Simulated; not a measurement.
Results of a calculation; reference values are marked as such.
Fr, configuration [Rn] 7s1.

Level of theory: Dirac Kohn-Sham, LDA (Slater exchange, Perdew-Wang correlation), spin-unpolarised, spherical densities, finite nucleus; Fermi nuclear charge, rms radius 5.6951 fm (a radial shooting solver on a logarithmic mesh with Libxc functionals).

Energy parts (Ry):
| part | energy |
|---|---|
| total | -48611.6567 |
| kinetic | 57852.3933 |
| electron-nucleus | -124064.1133 |
| Hartree | 18440.4183 |
| exchange-correlation | -840.3550 |

Orbitals (lengths in bohr, moments of r in powers of bohr; <r^-3> diverges for s and p1/2; r(90%) holds 90 % of the orbital's charge):
orbital,occ.,eigenvalue (Ry),<r^-3>,<r^2>,r(90%),<r>,small-component weight
1s1/2,2,-7425.150,-,0.0003062,0.0273,0.01481,1.12e-01
2s1/2,2,-1357.226,-,0.004551,0.0969,0.06152,2.61e-02
2p1/2,2,-1307.594,-,0.003167,0.0843,0.05013,2.62e-02
2p3/2,4,-1094.028,28860,0.004339,0.0970,0.05968,2.26e-02
3s1/2,2,-334.6997,-,0.02944,0.236,0.1600,8.86e-03
3p1/2,2,-311.9120,-,0.02657,0.228,0.1507,8.82e-03
3p3/2,4,-263.4632,6983,0.03279,0.251,0.1680,7.77e-03
3d3/2,4,-226.1432,1236,0.02478,0.226,0.1453,7.67e-03
3d5/2,6,-216.0371,980.4,0.02646,0.233,0.1505,7.40e-03
4s1/2,2,-80.88267,-,0.1387,0.502,0.3503,3.14e-03
4p1/2,2,-70.76331,-,0.1393,0.507,0.3497,3.04e-03
4p3/2,4,-58.48783,1781,0.1687,0.557,0.3853,2.63e-03
4d3/2,4,-42.02679,291.2,0.1712,0.572,0.3852,2.43e-03
4d5/2,6,-39.74190,225.2,0.1809,0.588,0.3962,2.33e-03
4f5/2,6,-18.19787,52.94,0.1840,0.618,0.3945,1.98e-03
4f7/2,8,-17.63748,49.87,0.1892,0.626,0.4002,1.94e-03
5s1/2,2,-16.21703,-,0.6301,1.06,0.7503,9.37e-04
5p1/2,2,-12.48354,-,0.6994,1.13,0.7886,8.48e-04
5p3/2,4,-9.83374,381.3,0.8551,1.25,0.8720,7.13e-04
5d3/2,4,-4.43370,47.73,1.182,1.50,1.017,5.25e-04
5d5/2,6,-4.06676,36.24,1.260,1.55,1.050,4.95e-04
6s1/2,2,-2.09142,-,3.490,2.53,1.763,1.94e-04
6p1/2,2,-1.15775,-,4.777,3.01,2.052,1.41e-04
6p3/2,4,-0.81817,46.21,6.323,3.48,2.356,1.07e-04
7s1/2,1,-0.17153,-,33.13,8.01,5.396,1.85e-05

The highest occupied level is 7s1/2 at -2.334 eV. The density falls to 0.001 e/bohr^3 at r = 4.93 bohr. For comparison, the ionisation energy in NIST's Atomic Spectra Database is 4.073 eV (measured). In exact Kohn-Sham theory the highest level is minus the ionisation energy, but local and semilocal functionals leave it too shallow, through self-interaction and a potential that decays too fast; potentials with the right tail come closer. The electron density at the nucleus is 4.069e+06 e/bohr^3.

Beside tabulated values, note that spin-unpolarised runs miss the spin-polarisation part of the exchange energy of open shells.

The run behind this took 0.19 s of wall time on one thread (processor not recorded).
